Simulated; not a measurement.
`c1c[se]c(-c2ccc(-c3ccc(-c4ccc(-c5ccc(-c6ccc(-c7ccc(-c8ccc[se]8)[se]7)[se]6)[se]5)[se]4)[se]3)[se]2)c1`, relaxed as a singlet with RKS r2SCAN-D4/def2-SVP, starting from the GFN2-xTB geometry. Force threshold 0.03 eV/Å.

Single mean-field runs in def2-SVP are fitted with def2-universal-jkfit.

Start:

Cartesian coordinates in Å:
```
C 3.987 -0.220 14.241
C 5.331 -0.247 14.033
Se 5.762 -0.241 12.230
C 3.911 -0.196 11.892
C 3.388 -0.172 10.563
C 2.065 -0.139 10.183
C 1.832 -0.123 8.803
C 2.952 -0.140 8.004
C 3.008 -0.128 6.585
C 4.148 -0.146 5.814
C 3.955 -0.134 4.432
C 2.640 -0.099 4.014
C 2.175 -0.074 2.671
C 2.951 -0.084 1.530
C 2.251 -0.057 0.324
C 0.876 -0.023 0.418
C -0.032 0.007 -0.671
C -1.408 0.040 -0.638
C -2.046 0.068 -1.882
C -1.216 0.055 -2.981
C -1.580 0.075 -4.350
C -0.721 0.062 -5.426
C -1.324 0.089 -6.684
C -2.700 0.122 -6.689
C -3.534 0.153 -7.836
C -4.908 0.188 -7.890
C -5.465 0.213 -9.174
C -4.569 0.200 -10.216
C -4.846 0.217 -11.613
C -3.922 0.201 -12.627
C -4.452 0.225 -13.931
C -5.810 0.259 -13.992
Se -6.596 0.265 -12.313
Se -2.797 0.150 -9.574
Se -3.376 0.122 -4.928
Se 0.593 0.004 -2.451
Se 0.343 -0.021 2.228
Se 1.471 -0.086 5.492
Se 4.516 -0.184 9.059
C 3.204 -0.193 13.071
H 3.550 -0.219 15.226
H 6.095 -0.271 14.788
H 1.261 -0.124 10.898
H 0.840 -0.100 8.374
H 5.129 -0.166 6.270
H 4.778 -0.150 3.739
H 4.027 -0.112 1.567
H 2.741 -0.062 -0.640
H -1.943 0.043 0.301
H -3.120 0.099 -1.996
H 0.351 0.034 -5.287
H -0.761 0.084 -7.607
H -5.504 0.194 -6.989
H -6.531 0.242 -9.351
H -2.861 0.172 -12.420
H -3.828 0.216 -14.808
H -6.411 0.280 -14.883
H 2.129 -0.171 13.100
```

```tsv
step	energy (eV)	largest force component (eV/Å)	SCF passes
1	-556164.9807	0.596	24
2	-556165.2313	0.140	23
3	-556165.2541	0.056	24
4	-556165.2559	0.028	24
5	-556165.2574	0.032	24
6	-556165.2596	0.050	22
7	-556165.2618	0.059	21
8	-556165.2641	0.072	22
9	-556165.2664	0.069	21
10	-556165.2673	0.045	22
11	-556165.2682	0.018	22
12	-556165.2681	0.028	22
```

Force components are those of the run's own axes.

End:

```xyz
58

C     3.532   -0.211   14.393
C     4.902   -0.241   14.296
Se    5.457   -0.225   12.522
C     3.639   -0.191   12.019
C     3.216   -0.170   10.644
C     1.915   -0.139   10.156
C     1.782   -0.124    8.752
C     2.965   -0.140    8.024
C     3.154   -0.131    6.607
C     4.342   -0.144    5.884
C     4.217   -0.130    4.482
C     2.917   -0.103    3.986
C     2.506   -0.084    2.614
C     3.321   -0.102    1.485
C     2.656   -0.074    0.245
C     1.266   -0.034    0.293
C     0.330   -0.001   -0.785
C    -1.060    0.036   -0.733
C    -1.725    0.064   -1.973
C    -0.914    0.050   -3.103
C    -1.296    0.071   -4.480
C    -0.489    0.059   -5.611
C    -1.158    0.087   -6.851
C    -2.547    0.121   -6.795
C    -3.489    0.153   -7.870
C    -4.876    0.187   -7.813
C    -5.546    0.214   -9.053
C    -4.741    0.203  -10.183
C    -5.125    0.223  -11.565
C    -4.320    0.209  -12.694
C    -5.004    0.236  -13.939
C    -6.373    0.273  -13.848
Se   -6.944    0.268  -12.078
Se   -2.923    0.152   -9.674
Se   -3.116    0.122   -4.992
Se    0.904   -0.001   -2.587
Se    0.694   -0.020    2.095
Se    1.686   -0.094    5.417
Se    4.438   -0.189    9.208
C     2.839   -0.185   13.153
H     3.016   -0.209   15.357
H     5.630   -0.265   15.106
H     1.051   -0.127   10.824
H     0.806   -0.099    8.258
H     5.315   -0.164    6.384
H     5.085   -0.136    3.819
H     4.410   -0.136    1.562
H     3.194   -0.085   -0.708
H    -1.597    0.043    0.220
H    -2.816    0.094   -2.053
H     0.602    0.031   -5.536
H    -0.624    0.081   -7.805
H    -5.410    0.193   -6.858
H    -6.637    0.241   -9.128
H    -3.229    0.180  -12.620
H    -4.482    0.230  -14.899
H    -7.096    0.298  -14.663
H     1.748   -0.163   13.090
```

By distances, no bond broke or formed. The bond that changes most is C40–H58, from 1.08 to 1.09 Å (atoms count from 1).

The force fell under the threshold at step 4, but the optimiser went on and released 0.012 eV more. No frequencies were taken in this run, so the end may be a saddle point.

Run time 53 s (4 threads of AMD EPYC 7R13 on a shared host and a share (37 GiB) of an NVIDIA H100 80GB HBM3), peak host memory 1.4 GiB.
